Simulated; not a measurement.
Reactions of `NBNC=O`.

Isolated molecules relaxed with PBE0-D4/def2-TZVP; ΔE leaves out vibrations. CCSD(T)/CBS is the MP2 limit (def2-TZVPP, def2-QZVPP) plus CCSD(T) − MP2 in def2-TZVPP, frozen cores. This one scheme is used for every species, atoms too. Functionals use def2-TZVPP. No spin–orbit coupling; open shells (•) take unrestricted orbitals. Spin–orbit coupling would lower the free atoms: a little for B, C, O. Elements past krypton have def2 core potentials. For Te outer-core shells are correlated without core-valence functions, so the limit isn't a true one: a few kJ/mol of doubt a bond, and 10 to 20 or more in all where bonds break to atoms. One conformer a species, not always the lowest.

```
                                         reaction  B2PLYP (eV)  PBE0-D4 (eV)  ωB97X-V (eV)
`NBNC=O` + `c1cc[nH]c1` → `O=Cc1ccc[nH]1` + `NBN`        -0.05         -0.06          0.01
                `NBNC=O` + `PS` → `NBPS` + `NC=O`         0.80          0.70          0.76
  `NBNC=O` + `C=C[SiH3]` → `C=C[SiH2]BN` + `NC=O`         1.05          0.93          1.00
          `NBNC=O` + `N=CO` → `NB/N=C/O` + `NC=O`         0.08          0.07          0.10
                             `NBNC=O` → `NB1NCO1`         0.09         -0.07         -0.06
             `NBNC=O` + H₂Te → `O=C[TeH]` + `NBN`         0.33          0.37          0.45
            `NBNC=O` → B• + C• + 5 H• + 2 N• + O•        42.12         42.59         42.50
      `NBNC=O` + `N[SiH3]` → `NB[SiH2]N` + `NC=O`         1.12          1.01          1.07
                            `NBNC=O` → `N=C(O)BN`         1.18          1.16          1.15
                            `NBNC=O` → `N=C(N)BO`         1.28          1.28          1.28
```

(1) Give the CCSD(T)/CBS values in the same order. (An estimate is asked.)

Largest T1 diagnostic: 0.016, for `O=C[TeH]`.

Results:

(1) The program gave: -0.05, 0.76, 1.01, 0.13, -0.07, 0.31, 42.15, 1.09, 1.08, 1.19 eV.

Wall times of runs on species here (3 to 13 atoms): PBE0-D4/def2-TZVPP single point (18 runs), 0.25 to 5.5 s each on 2 to 4 threads, plus one NVIDIA H100 GPU for one of the runs; PBE0-D4/def2-TZVP vibrational analysis (16 runs), 1.5 s to 4.6 min each on 2 to 4 threads, plus one NVIDIA H100 GPU for one of the runs. They ran on various AMD EPYC and Arm Neoverse processors (where recorded). Some hosts and some GPUs were shared, and the program was a development build.
